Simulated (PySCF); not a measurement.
The multiplicity was assumed; other spin states weren't computed. The geometry has D6h symmetry (within 0.05 Å) and had no frequency check at the DFT level, so a distortion to lower symmetry isn't ruled out.

Delta-SCF ions had no search for a lower state. Excitations are Tamm–Dancoff values on a coarser integration grid. The basis has no diffuse functions, so Rydberg states are missing or too high.

# cyclo-B6N6 (charge 0, multiplicity 1)

The numbers are results of CAM-B3LYP-D3(BJ)/def2-SVP (PySCF), not measurements.

The HOMO is -8.90 eV and the dipole moment is 0.00 D. The LUMO is -0.23 eV and the HOMO–LUMO gap is 8.67 eV. The S1 excitation (TDA) is 5.39 eV. The S1 oscillator strength is 0.000 and the T1 excitation (TDA) comes out as 5.18 eV. The S1–T1 gap (TDA) is 0.21 eV, the vertical ionisation energy (Delta-SCF) is 9.67 eV and the total energy is -477.3997 Ha. The cost is around 11 core-minutes (rough).

Bonds (Å): B1–N2 1.320, B1–N12 1.320, N2–B3 1.320, B3–N4 1.320, N4–B5 1.320, B5–N6 1.320, N6–B7 1.320, B7–N8 1.320, N8–B9 1.320, B9–N10 1.320, N10–B11 1.320, B11–N12 1.320. Angles (°): N2–B1–N12 174.5, B1–N2–B3 125.5, N2–B3–N4 174.5, B3–N4–B5 125.5, N4–B5–N6 174.5, B5–N6–B7 125.5, N6–B7–N8 174.5, B7–N8–B9 125.5, N8–B9–N10 174.5, B9–N10–B11 125.5, N10–B11–N12 174.5, B1–N12–B11 125.5.
Charge 0, spin multiplicity 1.
